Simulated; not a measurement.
Species: Fm LIII. Configuration: [Kr] 4d9.5 4f2 5f0.5 (fractional occupations, a model configuration). Method: scalar-relativistic Kohn-Sham, PBE, spin-polarised, spherical densities, finite nucleus; open shells are filled with parallel spins first (spin-orbit coupling, left out, can overturn this in heavy ions); Fermi nuclear charge, rms radius 5.89 fm (estimated from 0.836 A^(1/3) + 0.57 fm); computed with a radial shooting solver on a logarithmic mesh with Libxc functionals.

Unscreened Slater integrals over Kohn-Sham orbitals (hartree). They are taken over the spin-up orbitals.

F0(5f,5f): 1.7587
F2(5f,5f): 0.90022
F4(5f,5f): 0.61874
F6(5f,5f): 0.47170
F0(5f,4f): 2.1772
F2(5f,4f): 0.75857
F4(5f,4f): 0.40127
F6(5f,4f): 0.26421
G0(5f,4f): 0.20349
G2(5f,4f): 0.29400
G4(5f,4f): 0.24379
G6(5f,4f): 0.19636
F0(5f,4d): 2.1251
F2(5f,4d): 0.74707
F4(5f,4d): 0.38722
G1(5f,4d): 0.16967
G3(5f,4d): 0.18208
G5(5f,4d): 0.16006
F0(5f,4p): 2.1252
F2(5f,4p): 0.74724
G2(5f,4p): 0.16242
G4(5f,4p): 0.15393
F0(4f,4f): 3.4475
F2(4f,4f): 1.8606
F4(4f,4f): 1.2236
F6(4f,4f): 0.89843
F0(4f,4d): 3.2552
F2(4f,4d): 1.6171
F4(4f,4d): 1.0486
G1(4f,4d): 1.6036
G3(4f,4d): 1.1249
G5(4f,4d): 0.83232
F0(4f,4p): 3.2581
F2(4f,4p): 1.6387
G2(4f,4p): 1.2667
G4(4f,4p): 0.93964
F0(4d,4d): 3.1512
F2(4d,4d): 1.6014
F4(4d,4d): 1.0909
F0(4d,4p): 3.1498
F2(4d,4p): 1.6077
G1(4d,4p): 2.0010
G3(4d,4p): 1.2814
F0(4p,4p): 3.1579
F2(4p,4p): 1.6376

Derived for the open shells (J is the average intra-shell exchange parameter used in DFT+U). 4d: Racah B = F2/49 - 5 F4/441 = 0.02031 hartree, C = 35 F4/441 = 0.08658 hartree, C/B = 4.26, F4/F2 = 0.681, J = (F2 + F4)/14 = 0.1923 hartree. 4f: F4/F2 = 0.658, F6/F2 = 0.483, J = (286 F2 + 195 F4 + 250 F6)/6435 = 0.1547 hartree. 5f: F4/F2 = 0.687, F6/F2 = 0.524, J = (286 F2 + 195 F4 + 250 F6)/6435 = 0.07709 hartree.

Cost: the calculation behind this needed 0.21 s (wall time) on one thread (processor not recorded).
